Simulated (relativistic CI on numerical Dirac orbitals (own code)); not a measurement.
## Db XL: sensitivity of the levels to the model

Base calculation: Dirac-Coulomb-Breit CI, separate exchange-only KLI orbitals for each configuration, model QED (radiative potential, 1s self-energy scaled to tabulated hydrogen-like ionisation energies), unscaled Slater integrals.

Configuration list (outside the closed core [Kr] 4d10): 4f¹⁴5s²5p⁴, 4f¹⁴5s5p⁵, 4f¹⁴5s²5p³5d, 4f¹⁴5p⁶, 4f¹⁴5s²5p³5f, 4f¹⁴5s5p⁴5d, 4f¹⁴5s²5p³5g, 4f¹⁴5s5p⁴5f, 4f¹⁴5s²5p²5d5f, 4f¹³5s²5p⁵, 4f¹⁴5p⁵5d, 4f¹⁴5s5p⁴5g, 4f¹⁴5s5p³5d², 4f¹⁴5s²5p³6s, 4f¹⁴5s²5p³6p, 4f¹⁴5p⁵5f, 4f¹⁴5s²5p²5f6s, 4f¹⁴5p⁵6s, 4f¹⁴5s5p³5d6s, 4f¹⁴5s5p⁴6s, 4f¹³5s²5p⁴5d, 4f¹⁴5s²5p³6d, 4f¹⁴5s²5p²5d², 4f¹⁴5s²5p5d³, 4f¹⁴5s²5p5d²5f, 4f¹⁴5s5p²5d³, 4f¹⁴5s²5p5d²5g, 4f¹⁴5s5p²5d²5f, 4f¹⁴5p⁴5d², 4f¹⁴5p³5d³, 4f¹⁴5p³5d²5f, 4f¹⁴5p³5d²5g, 4f¹⁴5s²5p²6s², 4f¹⁴5s²5p5d6s², 4f¹⁴5s²5p5f6s², 4f¹⁴5s5p²5d6s², 4f¹⁴5s²5p5g6s², 4f¹⁴5s5p²5f6s². Double excitations out of closed p, d and f shells are left out; levels of such configurations are missing from the list, as are those of other unlisted configurations, and high levels can miss mixing partners. These lack a partner that the ground configuration has and come out too high: 4f¹³5s²5p⁴5d, 4f¹⁴5s5p⁴5g, 4f¹⁴5s²5p³6s, 4f¹⁴5s²5p³6p, 4f¹⁴5s5p⁴6s.

Variants: (1) QED terms removed. Shifts of the energy above 4f¹⁴5s²5p⁴ ³P2, in eV, for the lowest level and the first level of each name with at least 55 % of one term (blank where a level changes its place among those of its configuration and J or its character, or is not in the variant):

```
            Level     Base    Δ(1)
   4f¹⁴5s²5p⁴ ³P2    0.000   0.000
   4f¹⁴5s²5p⁴ ¹S0    7.381  +0.002
4f¹⁴5s²5p³5d ³P°0  146.091  +0.354
   4f¹⁴5s²5p⁴ ³P1  167.433  +0.011
   4f¹⁴5s²5p⁴ ¹D2  170.824  +0.012
   4f¹⁴5s5p⁵ ³P°2  266.439  +1.271
4f¹⁴5s²5p²5d² ³P0  299.467  +0.690
   4f¹⁴5s²5p⁴ ³P0  341.139  +0.031
4f¹⁴5s²5p³5d ³G°5  342.595  +0.313
 4f¹⁴5s²5p³5f ³D1  362.309  +0.365
  4f¹⁴5s5p⁴5d ³D1  416.800  +1.625
  4f¹⁴5s5p⁴5d ³P0  420.262  +1.615
```

At this charge energies of transitions that change n are usually good to better than 1 %, and those within a shell (Δn = 0) to a few per cent.

Ionisation energy from the two ground configurations alone: base 1476.34 eV.

LS names give the leading component of a level, which can be under half, so a name can repeat, a term be missing and a line seem to break the LS rules.

Timing: of two timed runs behind this, the shorter took 23 s of wall time and the longer 27 s, on one thread of Arm Neoverse N1. The hosts were shared with other jobs, which can slow a run.
